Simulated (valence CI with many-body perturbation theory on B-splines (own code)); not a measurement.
## E1 transitions of Md⁹⁶⁺

Computed by relativistic CI+MBPT: three valence electrons over a frozen Dirac-Fock core [He], radial functions for each j: 11 s, 11 p, 9 d, 7 f, 5 g, 2 h, 1 i, with the one-electron correlation potential Σ1, the two-electron term Σ2, the three-electron term Σ3, Breit, model QED; selected CI, second order for the rest (own B-spline code, finite nucleus).

The last digits are not significant, and no measured levels were compared; by estimate large intervals hold to a few tenths of a per cent, small ones and those within an open d or f shell to about a per cent.

Lines 101 to 150 of 204 in falling wavelength, among levels below 2365.2 Ry, chosen from the strongest by gf and those to the six lowest levels. Wavelengths and rates use the calculated energies. Electric multipoles are in the length gauge, E1 and E2 with the static RPA response of the core. Weak lines are less certain than strong ones. Lines between different terms over intervals too small for the method are left out, as are lines whose strength nearly cancels.

Levels are named by their leading jj configuration (3d3/2^4 stands for four electrons in 3d with j = 3/2), which in mixed levels can hold well under half, so a name can repeat and another be missing. Letters in brackets count levels of one name in rising energy.

| λ vac (Å) | Upper | Lower | A (s⁻¹) | S (a.u.) with core polarisation | S without |
| --- | --- | --- | --- | --- | --- |
| 0.7516 | (2s 2p1/2 3s) J=3/2 | (2s 2p1/2 2p3/2) J=5/2 | 9.63e+14 | 8.07e-04 | 8.06e-04 |
| 0.7513 | (2s 2p1/2 3s) J=1/2 [a] | (2s 2p1/2 2p3/2) J=3/2 [a] | 1.11e+15 | 4.66e-04 | 4.65e-04 |
| 0.7511 | (2s 2p3/2 3s) J=5/2 | (2s 2p3/2^2) J=5/2 | 6.04e+14 | 7.58e-04 | 7.57e-04 |
| 0.7504 | (2s^2 3s) J=1/2 | (2s^2 2p3/2) J=3/2 | 1.27e+15 | 5.28e-04 | 5.28e-04 |
| 0.7497 | (2s 2p1/2 3s) J=3/2 | (2s 2p1/2 2p3/2) J=3/2 [a] | 7.97e+13 | 6.63e-05 | 6.63e-05 |
| 0.7490 | (2s 2p3/2 3s) J=3/2 [a] | (2s 2p3/2^2) J=5/2 | 9.51e+14 | 7.89e-04 | 7.88e-04 |
| 0.6707 | (2s 2p1/2 3d3/2) J=3/2 [a] | (2s 2p1/2 2p3/2) J=3/2 [b] | 4.18e+14 | 2.49e-04 | 2.49e-04 |
| 0.6694 | (2s 2p1/2 3d3/2) J=5/2 | (2s 2p1/2 2p3/2) J=3/2 [b] | 7.90e+13 | 7.02e-05 | 7.02e-05 |
| 0.6690 | (2p1/2^2 3d3/2) J=3/2 | (2p1/2^2 2p3/2) J=3/2 | 9.50e+14 | 5.62e-04 | 5.62e-04 |
| 0.6687 | (2s 2p1/2 3d3/2) J=3/2 [b] | (2s 2p1/2 2p3/2) J=3/2 [b] | 1.98e+14 | 1.17e-04 | 1.17e-04 |
| 0.6685 | (2s 2p1/2 3d3/2) J=1/2 | (2s 2p1/2 2p3/2) J=3/2 [b] | 2.90e+14 | 8.55e-05 | 8.55e-05 |
| 0.6650 | (2s 2p1/2 3d3/2) J=5/2 | (2s 2p1/2 2p3/2) J=5/2 | 8.56e+14 | 7.45e-04 | 7.45e-04 |
| 0.6648 | (2s 2p1/2 3d3/2) J=3/2 [a] | (2s 2p1/2 2p3/2) J=3/2 [a] | 4.86e+14 | 2.82e-04 | 2.82e-04 |
| 0.6642 | (2s 2p1/2 3d3/2) J=3/2 [b] | (2s 2p1/2 2p3/2) J=5/2 | 2.14e+14 | 1.24e-04 | 1.24e-04 |
| 0.6636 | (2s^2 3d3/2) J=3/2 | (2s^2 2p3/2) J=3/2 | 9.73e+14 | 5.61e-04 | 5.61e-04 |
| 0.6635 | (2s 2p1/2 3d3/2) J=5/2 | (2s 2p1/2 2p3/2) J=3/2 [a] | 5.12e+13 | 4.43e-05 | 4.43e-05 |
| 0.6628 | (2s 2p1/2 3d3/2) J=3/2 [b] | (2s 2p1/2 2p3/2) J=3/2 [a] | 3.99e+14 | 2.29e-04 | 2.29e-04 |
| 0.6626 | (2s 2p1/2 3d3/2) J=1/2 | (2s 2p1/2 2p3/2) J=3/2 [a] | 1.24e+14 | 3.57e-05 | 3.58e-05 |
| 0.6548 | (2s 2p1/2 3d5/2) J=5/2 [a] | (2s 2p1/2 2p3/2) J=3/2 [b] | 5.93e+14 | 4.93e-04 | 4.93e-04 |
| 0.6544 | (2p1/2^2 3p3/2) J=3/2 | (2s 2p1/2 2p3/2) J=3/2 [b] | 1.62e+14 | 8.97e-05 | 8.98e-05 |
| 0.6530 | (2p1/2^2 3d5/2) J=5/2 | (2p1/2^2 2p3/2) J=3/2 | 5.64e+15 | 4.65e-03 | 4.65e-03 |
| 0.6530 | (2s 2p1/2 3d5/2) J=5/2 [b] | (2s 2p1/2 2p3/2) J=3/2 [b] | 4.44e+15 | 3.66e-03 | 3.66e-03 |
| 0.6526 | (2s 2p1/2 3d5/2) J=3/2 | (2s 2p1/2 2p3/2) J=1/2 | 3.60e+15 | 1.98e-03 | 1.98e-03 |
| 0.6525 | (2s 2p1/2 3d5/2) J=3/2 | (2s 2p1/2 2p3/2) J=3/2 [b] | 8.31e+14 | 4.56e-04 | 4.56e-04 |
| 0.6505 | (2s 2p1/2 3d5/2) J=5/2 [a] | (2s 2p1/2 2p3/2) J=5/2 | 6.64e+13 | 5.41e-05 | 5.42e-05 |
| 0.6493 | (2s 2p1/2 3d5/2) J=7/2 | (2s 2p1/2 2p3/2) J=5/2 | 5.72e+15 | 6.18e-03 | 6.18e-03 |
| 0.6491 | (2s 2p1/2 3d5/2) J=5/2 [a] | (2s 2p1/2 2p3/2) J=3/2 [a] | 5.10e+15 | 4.13e-03 | 4.13e-03 |
| 0.6488 | (2s 2p1/2 3d5/2) J=5/2 [b] | (2s 2p1/2 2p3/2) J=5/2 | 8.18e+14 | 6.62e-04 | 6.62e-04 |
| 0.6487 | (2p1/2^2 3p3/2) J=3/2 | (2s 2p1/2 2p3/2) J=3/2 [a] | 5.02e+13 | 2.71e-05 | 2.71e-05 |
| 0.6481 | (2s^2 3d5/2) J=5/2 | (2s^2 2p3/2) J=3/2 | 5.76e+15 | 4.65e-03 | 4.65e-03 |
| 0.6474 | (2s 2p1/2 3d5/2) J=5/2 [b] | (2s 2p1/2 2p3/2) J=3/2 [a] | 4.19e+14 | 3.37e-04 | 3.37e-04 |
| 0.6469 | (2s 2p1/2 3d5/2) J=3/2 | (2s 2p1/2 2p3/2) J=3/2 [a] | 2.99e+14 | 1.60e-04 | 1.60e-04 |
| 0.5406 | (2s 2p1/2 3s) J=3/2 | (2s 2p1/2^2) J=1/2 | 2.37e+14 | 7.39e-05 | 7.38e-05 |
| 0.5384 | (2s 2p3/2 3s) J=5/2 | (2s 2p1/2 2p3/2) J=5/2 | 1.77e+14 | 8.18e-05 | 8.16e-05 |
| 0.5377 | (2s 2p3/2 3s) J=1/2 | (2s 2p1/2 2p3/2) J=3/2 [b] | 2.99e+14 | 4.58e-05 | 4.57e-05 |
| 0.5376 | (2s^2 3s) J=1/2 | (2s^2 2p1/2) J=1/2 | 2.62e+14 | 4.01e-05 | 4.00e-05 |
| 0.5374 | (2s 2p3/2 3s) J=5/2 | (2s 2p1/2 2p3/2) J=3/2 [a] | 1.63e+14 | 7.51e-05 | 7.49e-05 |
| 0.5373 | (2s 2p3/2 3s) J=3/2 [b] | (2s 2p1/2 2p3/2) J=3/2 [b] | 1.27e+14 | 3.90e-05 | 3.89e-05 |
| 0.5373 | (2s 2p3/2 3s) J=3/2 [a] | (2s 2p1/2 2p3/2) J=5/2 | 1.91e+14 | 5.85e-05 | 5.84e-05 |
| 0.5278 | (2p1/2 2p3/2 3p1/2) J=1/2 | (2s 2p1/2 2p3/2) J=3/2 [b] | 3.31e+14 | 4.81e-05 | 4.81e-05 |
| 0.5276 | (2s 2p1/2 3p1/2) J=1/2 [a] | (2s^2 2p1/2) J=1/2 | 8.64e+14 | 1.25e-04 | 1.25e-04 |
| 0.5275 | (2p1/2 2p3/2 3p1/2) J=5/2 | (2s 2p1/2 2p3/2) J=3/2 [b] | 1.56e+15 | 6.78e-04 | 6.78e-04 |
| 0.5269 | (2s 2p1/2 3p1/2) J=3/2 | (2s^2 2p1/2) J=1/2 | 2.22e+15 | 6.41e-04 | 6.41e-04 |
| 0.5262 | (2s 2p3/2 3p1/2) J=5/2 | (2s^2 2p3/2) J=3/2 | 2.12e+15 | 9.12e-04 | 9.12e-04 |
| 0.5262 | (2p1/2^2 3p1/2) J=1/2 | (2s 2p1/2^2) J=1/2 | 3.41e+15 | 4.90e-04 | 4.89e-04 |
| 0.5261 | (2s 2p3/2 3p1/2) J=3/2 [a] | (2s^2 2p3/2) J=3/2 | 8.31e+14 | 2.39e-04 | 2.39e-04 |
| 0.5254 | (2p1/2 2p3/2 3p1/2) J=3/2 [b] | (2s 2p1/2 2p3/2) J=3/2 [b] | 7.98e+14 | 2.28e-04 | 2.28e-04 |
| 0.5249 | (2p1/2 2p3/2 3p1/2) J=3/2 [a] | (2s 2p1/2 2p3/2) J=5/2 | 8.20e+14 | 2.34e-04 | 2.34e-04 |
| 0.5248 | (2s 2p1/2 3p1/2) J=1/2 [b] | (2s^2 2p1/2) J=1/2 | 1.31e+15 | 1.87e-04 | 1.87e-04 |
| 0.5247 | (2p1/2 2p3/2 3p1/2) J=5/2 | (2s 2p1/2 2p3/2) J=5/2 | 1.54e+15 | 6.57e-04 | 6.56e-04 |

Run time: the calculation behind this needed 2.4 min (wall time) on one thread of Intel Xeon Platinum 8259CL (Skylake/Cascade Lake). The host was shared, so the time is rough.
